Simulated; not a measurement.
Harmonic frequencies (cm⁻¹) at PBE0-D4/def2-TZVP from the program: 50, 90, 174, 212, 321, 445, 497, 699, 825, 882, 932, 942, 984, 1067, 1094, 1144, 1292, 1367, 2203, 2205, 2226, 2550, 2574, 2673.

Each molecule was computed in one conformer, which needn't be the lowest.

**Question.** Which molecule is it?
A. `B[SiH2]BO`
B. `OBB[SiH3]`
C. `BO[SiH2]B`
D. `BOB[SiH3]`

**Answer.** D.

Wall-clock times of runs on species here: PBE0-D4/def2-TZVP vibrational analysis (4 runs), 89 s to 2.2 min each. They ran on 2 threads of various Arm Neoverse and Intel Xeon processors. Shared hosts; development build.
